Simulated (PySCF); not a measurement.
Atoms are numbered as in `[CH2:1]=[N:2][c:3]1[cH:4][cH:5][c:6]([CH3:7])[cH:8][cH:9]1` (H(Xn): hydrogen on atom n). Ha(C1) is cis to C3; Hb(C1) is trans to C3.

Geometry: GFN2-xTB; GIAO absolute shieldings from PySCF 2.14.0 with density-fitted response routines, gas phase, non-relativistic, averaged over equivalent atoms.

At WP04/MINI (54 basis functions, of the order of 22 core-seconds):
```tsv
atoms	σ (ppm)
C1	89.2
C3	99.2
C5/C8	106.5
C6	110.1
C4/C9	115.2
C7	183.1
N2	-99.8
Hb(C1)	21.31
Ha(C1)	21.73
H(C5)/H(C8)	22.57
H(C4)/H(C9)	22.72
H(C7)	27.66
```

Estimate the result of repeating the calculation with PBE0/pcSseg-1.

## Answers


```csv
atoms,σ at PBE0/pcSseg-1,change
C1,34.0,-55.2
C3,32.0,-67.2
C5/C8,52.1,-54.4
C6,45.9,-64.2
C4/C9,61.4,-53.8
C7,163.1,-20.0
N2,-145.1,-45.3
Hb(C1),24.36,+3.05
Ha(C1),24.00,+2.27
H(C5)/H(C8),24.23,+1.66
H(C4)/H(C9),24.57,+1.85
H(C7),29.21,+1.55
```

The largest change is at C3 (aromatic carbon bearing nitrogen). Cost: 198 basis functions, about 80 core-seconds. The order of the carbon signals changes between the two levels.
